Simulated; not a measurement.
A geometry relaxed with PBE0-D3(BJ)/def2-TZVP, charge 0, multiplicity 3:

```xyz
6

O     -0.9562     0.9041     0.8010
C     -1.0517    -0.1313     0.1652
Si     0.5595    -0.9282    -0.4420
O      1.8232    -0.0032     0.0434
H     -1.9998    -0.6323    -0.0792
H      1.6250     0.7908     0.5498
```

Write the SMILES and the bond lengths and angles.

`O=C[Si]O`
Bond lengths (Å): O1–C2 1.219, C2–Si3 1.897, C2–H5 1.100, Si3–O4 1.639, O4–H6 0.962. Angles (°): O1–C2–Si3 117.2, O1–C2–H5 124.8, Si3–C2–H5 118.0, C2–Si3–O4 108.8, Si3–O4–H6 117.5.
